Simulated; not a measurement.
`Cl[BH][SbH2]` + `BC(O)O` → `BC(O)OBCl` + `[SbH3]`  (cleavage of the B–Sb bond)

Program: an electronic-structure code. Geometries: PBE0-D4/def2-TZVP. ΔE: electronic, gas phase. CBS: MP2 limit from def2 TZ/QZ plus the TZ coupled-cluster correction, frozen cores. Functionals use def2-TZVPP. B3LYP here is the variant with VWN-RPA as its local correlation; programs differ in this. Elements past krypton have def2 core potentials. For Sb outer-core shells are correlated without core-valence functions, which leaves a few kJ/mol of doubt a bond. Each species was taken in one conformer, which may not be the lowest. Close contacts that the SMILES don't draw, and that count in the energies: O···B 1.66 Å in `BC(O)O`; O···B 1.70 Å in `BC(O)OBCl`.

| level | ΔE (kcal/mol) |
| --- | --- |
| LDA (SPW92) | -29.9 |
| B97M-V | -32.3 |
| r2SCAN0-D4 | -29.9 |
| CAM-B3LYP-D4 | -32.6 |
| B3LYP | -30.9 |
| LC-ωPBE | -30.1 |
| CCSD(T)/def2-TZVPP | -29.8 |
| MP2/CBS(def2) | -27.4 |

What does CCSD(T)/CBS give? (Best estimate.)

Computed: -28.3 kcal/mol. The listed levels differ from it by -1.6, -4.0, -1.6, -4.3, -2.6, -1.8, -1.5, 0.9 kcal/mol.

Largest T1 diagnostic among the species: 0.015.

From PBE to PBE0 (25 % exact exchange), in def2-TZVPP and without D4, ΔE moves by −1.2 kcal/mol. Leaving LDA and LC-ωPBE aside and taking each functional with its dispersion term where it has one, the values, not all of them listed here, spread over 5.8 kcal/mol, from CAM-B3LYP-D4 to revPBE-D4. LDA lies −2.7 kcal/mol from PBE without D4. In def2-TZVPP, CCSD(T) changes the Hartree–Fock value by +4.3 kcal/mol (the triples alone add +0.7 kcal/mol) and MP2 changes it by +5.2 kcal/mol.

CCSD(T)/CBS has its own doubt, a few kJ/mol and more with outer-core shells, so smaller differences from it don't rank the levels.

Wall times of runs on species here (4 to 11 atoms): revPBE-D4/def2-TZVPP single point (4 runs), 0.35 to 2.1 s each; PBE0-D4/def2-TZVPP single point (4 runs), 0.35 to 2.7 s each; CAM-B3LYP-D4/def2-TZVPP single point (4 runs), 2.1 to 4.5 s each; r2SCAN0-D4/def2-TZVPP single point (4 runs), 0.65 to 4.5 s each; PBE0-D4/def2-TZVP relaxation (4 runs), 1.9 to 30 s each; PBE0-D4/def2-TZVP vibrational analysis (4 runs), 3.5 s to 1.7 min each. They ran on 2 to 4 threads of Arm Neoverse V1 or Arm Neoverse V2 (where recorded). Some hosts were shared, and the program was a development build.
